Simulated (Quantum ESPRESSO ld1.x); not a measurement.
Input file for ld1.x (Quantum ESPRESSO 7.5):

```
 &input
    zed=101.0,
    iswitch=1,
    rel=2,
    dft='RXC-VWN',
    config='[Kr] 4d10 4f6 5s0 5p0',
    rel_dist='energy',
    lsmall=.true.,
    prefix='ld1',
    max_out_wfc=37,
    file_charge='ld1.rho',
 /
```

Command: `OMP_NUM_THREADS=1 ld1.x < ld1.in > ld1.out`

It prints (banner and zero overlaps left out):

```
     Program LD1 v.7.5 starts

     --------------------------- All-electron run ----------------------------

     dirac relativistic calculation

     atomic number is101.00
     dft =RXC-VWN   lsd =0 sic =0 latt =0  beta=0.20 tr2=1.0E-14
     Exchange-correlation= RXC-VWN
                           (   3   2   0   0   0   0   0)
     mesh =2153 r(mesh) =  99.57185 a.u. xmin = -8.00 dx = 0.00800
     1 Ry =  13.60569312 eV, c = 137.03599908

     n l j   nl                  e(Ry)          e(Ha)          e(eV)
     Spin orbit split results
     1 0 0.5 1S 1( 2.00)    -10823.0063     -5411.5031   -147254.5023
     2 0 0.5 2S 1( 2.00)     -2229.8085     -1114.9042    -30338.0898
     2 1 0.5 2P 1( 2.00)     -2160.6589     -1080.3294    -29397.2617
     2 1 1.5 2P 1( 4.00)     -1714.8308      -857.4154    -23331.4620
     3 0 0.5 3S 1( 2.00)      -697.6628      -348.8314     -9492.1862
     3 1 0.5 3P 1( 2.00)      -666.8879      -333.4440     -9073.4723
     3 1 1.5 3P 1( 4.00)      -560.3682      -280.1841     -7624.1978
     4 0 0.5 4S 1( 2.00)      -292.3981      -146.1990     -3978.2783
     4 1 0.5 4P 1( 2.00)      -278.3478      -139.1739     -3787.1150
     4 1 1.5 4P 1( 4.00)      -245.9714      -122.9857     -3346.6114
     3 2 1.5 3D 1( 4.00)      -514.7200      -257.3600     -7003.1225
     3 2 2.5 3D 1( 6.00)      -494.2479      -247.1239     -6724.5849
     4 2 1.5 4D 1( 4.00)      -224.8299      -112.4150     -3058.9668
     4 2 2.5 4D 1( 6.00)      -218.7515      -109.3757     -2976.2655
     4 3 2.5 4F 1( 6.00)      -192.2626       -96.1313     -2615.8656
     4 3 3.5 4F 1( 0.00)      -190.3975       -95.1988     -2590.4902
     5 0 0.5 5S 1( 0.00)      -157.8899       -78.9450     -2148.2018
     5 1 0.5 5P 1( 0.00)      -151.2771       -75.6386     -2058.2302
     5 1 1.5 5P 1( 0.00)      -138.4772       -69.2386     -1884.0784
     Averaged results
     1 0     1S 1( 2.00)    -10823.0063     -5411.5031   -147254.5023
     2 0     2S 1( 2.00)     -2229.8085     -1114.9042    -30338.0898
     2 1     2P 1( 6.00)     -1863.4402      -931.7201    -25353.3952
     3 0     3S 1( 2.00)      -697.6628      -348.8314     -9492.1862
     3 1     3P 1( 6.00)      -595.8748      -297.9374     -8107.2893
     4 0     4S 1( 2.00)      -292.3981      -146.1990     -3978.2783
     4 1     4P 1( 6.00)      -256.7635      -128.3818     -3493.4460
     3 2     3D 1(10.00)      -502.4367      -251.2184     -6836.0000
     4 2     4D 1(10.00)      -221.1829      -110.5914     -3009.3460
     4 3     4F 1( 6.00)      -191.1968       -95.5984     -2601.3653
     5 0     5S 1( 0.00)      -157.8899       -78.9450     -2148.2018
     5 1     5P 1( 0.00)      -142.7438       -71.3719     -1942.1290

     final scf error:  3.6E-15 reached in  20 iterations

     Etot =  -68365.735802 Ry,  -34182.867901 Ha, -930163.221455 eV

     Ekin =   89716.075833 Ry,   44858.037917 Ha, 1220649.395987 eV
     Encl = -173115.186373 Ry,  -86557.593186 Ha,-2355352.100718 eV
     Eh   =   15760.941573 Ry,    7880.470787 Ha,  214438.534377 eV
     Exc  =    -727.566836 Ry,    -363.783418 Ha,   -9899.051101 eV

     normalization and overlap integrals

     s(1S/1S) =  1.000000  <r> =   0.0118  <r2> =    0.0002  r(max) =   0.0068
     s(2S/2S) =  1.000000  <r> =   0.0488  <r2> =    0.0029  r(max) =   0.0418
     s(2P/2P) =  1.000000  <r> =   0.0390  <r2> =    0.0020  r(max) =   0.0299
     s(2P/2P) =  1.000000  <r> =   0.0505  <r2> =    0.0031  r(max) =   0.0392
     s(3S/3S) =  1.000000  <r> =   0.1272  <r2> =    0.0187  r(max) =   0.1192
     s(3P/3P) =  1.000000  <r> =   0.1188  <r2> =    0.0166  r(max) =   0.1100
     s(3P/3P) =  1.000000  <r> =   0.1389  <r2> =    0.0224  r(max) =   0.1291
     s(4S/4S) =  1.000000  <r> =   0.2651  <r2> =    0.0794  r(max) =   0.2589
     s(4P/4P) =  1.000000  <r> =   0.2609  <r2> =    0.0776  r(max) =   0.2528
     s(4P/4P) =  1.000000  <r> =   0.2940  <r2> =    0.0980  r(max) =   0.2873
     s(3D/3D) =  1.000000  <r> =   0.1190  <r2> =    0.0166  r(max) =   0.0992
     s(3D/3D) =  1.000000  <r> =   0.1247  <r2> =    0.0181  r(max) =   0.1032
     s(4D/4D) =  1.000000  <r> =   0.2828  <r2> =    0.0918  r(max) =   0.2717
     s(4D/4D) =  1.000000  <r> =   0.2916  <r2> =    0.0974  r(max) =   0.2805
     s(4F/4F) =  1.000000  <r> =   0.2653  <r2> =    0.0801  r(max) =   0.2260
     s(4F/4F) =  1.000000  <r> =   0.2692  <r2> =    0.0823  r(max) =   0.2297
     s(5S/5S) =  1.000000  <r> =   0.4743  <r2> =    0.2515  r(max) =   0.4833
     s(5P/5P) =  1.000000  <r> =   0.4765  <r2> =    0.2549  r(max) =   0.4833
     s(5P/5P) =  1.000000  <r> =   0.5205  <r2> =    0.3039  r(max) =   0.5320

     ------------------------ End of All-electron run ------------------------
```

Run on one thread of a shared host, so times are rough (Intel(R) Xeon(R) Processor @ 2.60GHz): 0.73 s of CPU time, 0.76 s wall, 20 iterations on 2153 mesh points.
